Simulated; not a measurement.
Reactions of C6H15ClSi (`CC[Si](Cl)(CC)CC`).

Computed with an electronic-structure code on PBE0-D4/def2-TZVP structures; ΔE is electronic, products minus reactants. CCSD(T)/CBS adds triple-zeta CCSD(T) − MP2 to the extrapolated MP2 energy (def2 sets, frozen cores). This one scheme is used for every species, atoms too. For atomizations the MP2-based limit and the directly extrapolated one differ by several kJ/mol either way, and by 10 to 25 for some Ge, Se and Sn compounds, so smaller differences from it don't rank the levels. DFT in def2-TZVPP. No spin–orbit coupling; open shells (•) take unrestricted orbitals. Spin–orbit coupling would lower the free atoms: a little for C, Cl, Si. One conformer a species, not always the lowest.

```
                                                    reaction  CCSD(T)/CBS(def2) (kcal/mol)
          `CC[Si](Cl)(CC)CC` + H–F → `CC[Si](F)(CC)CC` + HCl                          -6.9
          `CC[Si](Cl)(CC)CC` + NH₃ → `CC[Si](N)(CC)CC` + HCl                          16.1
                    `CC[Si](Cl)(CC)CC` → `CCCl` + `CC[Si]CC`                          96.9
      `CC[Si](Cl)(CC)CC` + ethane → `CC[Si](CC)(CC)CC` + HCl                             ?
                    `CC[Si](Cl)(CC)CC` → `CCCC` + `CC[Si]Cl`                          55.8
               `CC[Si](Cl)(CC)CC` → 6 C• + Cl• + 15 H• + Si•                        2135.2
`CC[Si](Cl)(CC)CC` + ethylene → `C=C[Si](Cl)(CC)CC` + ethane                             ?
```

Q: Fill in the missing values. (Estimate.)

A: the program gave: `CC[Si](Cl)(CC)CC` + ethane → `CC[Si](CC)(CC)CC` + HCl: +30.0 kcal/mol; `CC[Si](Cl)(CC)CC` + ethylene → `C=C[Si](Cl)(CC)CC` + ethane: -1.8 kcal/mol.

Largest T1 diagnostic: 0.012, for Si•.

Wall times of runs on species here (2 to 29 atoms): PBE0-D4/def2-TZVPP single point (14 runs), 0.15 to 15 s each on 2 to 5 threads, plus one NVIDIA H100 GPU for 5 of the runs; CCSD(T)/def2-TZVPP single point (14 runs), 0.25 s to 18 min each on 2 to 5 threads, plus one NVIDIA H100 GPU for 6 of the runs. They ran on AMD EPYC 7R13 or Arm Neoverse V1 (where recorded). Some hosts and some GPUs were shared, so the times are rough. The program was a development build.
